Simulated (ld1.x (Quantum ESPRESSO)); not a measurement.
# PBE PAW dataset for lead, scalar-relativistic all-electron reference.

```json
{"Element": "Pb (Z = 82)", "Generator": "ld1.x (Quantum ESPRESSO) 7.5", "Type": "PAW", "Functional": "PBE", "Relativity": "scalar-relativistic", "Frozen core": "[Xe] 4f14", "Valence charge": "14", "Reference configuration": "5d10 6s2 6p2", "Partial waves": "6s (bound): rcut 1.75, rcutus 2.10 bohr; 6s channel at 0.8 Ry: rcut 1.75, rcutus 2.10 bohr; 6p (bound): rcut 1.75, rcutus 2.40 bohr; 6p channel at 2.85 Ry: rcut 1.75, rcutus 2.40 bohr; 5d (bound): rc 0.55 bohr; 5d channel at -0.9 Ry: rc 0.55 bohr", "Local potential": "all-electron potential smoothed inside 1.60 bohr (lloc = -1)", "Core correction": "a·sin(br)/r model core inside 0.30 bohr", "Augmentation charge": "BESSEL, radius 0.65 bohr"}
```

All-electron outer shells of the reference configuration (PBE, scalar-relativistic, ld1.x):

```tsv
shell	level (eV)	outermost node (bohr)	outermost maximum (bohr)
4f	-132.89	–	0.35
5p	-85.83	0.49	0.88
5d	-21.18	0.52	1.07
6s	-12.04	1.01	1.95
6p	-3.50	1.18	2.67
```

Task: Does this generation succeed?

Result: No. ld1.x (Quantum ESPRESSO) 7.5 stopped with "invmat: error in DGETRF": a PAW channel has rcut = rcutus, so it is not pseudised and its block of the matrix B = ⟨φ|χ⟩ is zero.

Timing: the run behind this lasted 0.18 s of wall time on one thread (processor not recorded).
